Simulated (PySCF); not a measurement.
C4H12NPSi2.
Geometry (GFN2-xTB, Å), atoms numbered from 1 in this order:
```xyz
20
C4H12NPSi2 angstrom
C     -2.849    0.603   -1.380
C     -1.800    0.253   -0.640
C     -1.071    1.173    0.197
C      0.034    0.900    0.902
N      0.765   -0.290    0.901
Si     1.127   -0.922    2.488
Si     1.289   -1.024   -0.588
P      0.959    0.470   -2.215
H     -3.388   -0.111   -1.979
H     -3.197    1.622   -1.417
H     -1.474   -0.779   -0.621
H     -1.488    2.167    0.287
H      0.425    1.656    1.577
H      1.818    0.128    3.239
H     -0.133   -1.270    3.147
H      1.967   -2.091    2.270
H      2.699   -1.386   -0.395
H      0.536   -2.250   -0.889
H      1.817   -0.166   -3.094
H      1.961    1.329   -1.792
```

Computed at PBE0/pcSseg-1 (PySCF, non-relativistic), with Q(14N) = 0.02044 b: N5, 14N (I = 1): χzz = -3.778 MHz, η = 0.441.

Task: Where would the pure quadrupole (NQR) lines of 14N at N5 fall for the rigid, isolated species?

Result: From ν± = (3/4)|χ|(1 ± η/3) and ν0 = |χ|η/2: ν+ 3.250 MHz, ν− 2.417 MHz, ν0 0.833 MHz (nitrogen bridging silicon atoms).

In a crystal, neighbours and librations shift these lines. GFN2-xTB bond lengths can be off by several hundredths of an ångström, more for odd bonds, and the gradients follow them. With so small a basis the couplings can be 20 % off.

One conformer stands for the species.

Run time: the PBE0/pcSseg-1 NMR shielding run behind this (20 atoms in its input) needed 83 s (wall time) on one thread of Arm Neoverse N1, with a peak memory of 1 GiB. The host was shared, so the time is rough.
